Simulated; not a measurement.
Rn V, configuration [Hg] 6p2. Method: scalar-relativistic Kohn-Sham, PBEsol, spin-polarised, spherical densities, point nucleus; open shells are filled with parallel spins first (spin-orbit coupling, left out, can overturn this in heavy ions); computed with a radial shooting solver on a logarithmic mesh with Libxc functionals.

Local quantities along the radius. ELF = 1/(1 + alpha^2) is the electron localisation function; alpha = (tau - tau_W)/tau_unif compares the Pauli kinetic energy density with that of the uniform gas (summed over spins). tau is taken from the large components.

```
   r/bohr * ELF (the largest magnitude, 0.999, reaches the edge; | marks zero)
  0.00123 |                                                      *
 0.001654 |                                                      *
 0.002224 |                                                      *
  0.00299 |                                                      *
 0.004019 |                                                      *
 0.005404 |                                                      *
 0.007265 |                                                     *
 0.009768 |                                                  *
  0.01313 |                                      *
  0.01766 |                      *
  0.02374 |                  *
  0.03192 |                              *
  0.04291 |                                        *
  0.05769 |                                  *
  0.07757 |                   *
   0.1043 |                           *
   0.1402 |                                      *
   0.1885 |                       *
   0.2534 |                    *
   0.3407 |                                      *
   0.4581 |                              *
   0.6159 |                 *
   0.8281 |                                  *
    1.113 |                               *
    1.497 |                     *
    2.012 |                             *
    2.706 |                               *
    3.638 |        *
    4.891 *
```

On this mesh the ELF has minima near r = 0.020, 0.078, 0.22, 0.62, 1.5 bohr, which separate the shells, and maxima near 0.043 (0.74), 0.14 (0.71), 0.34 (0.71), 0.96 (0.66), 2.3 (0.62).

Run time: the calculation behind this took 0.44 s of wall time on one thread (processor not recorded).
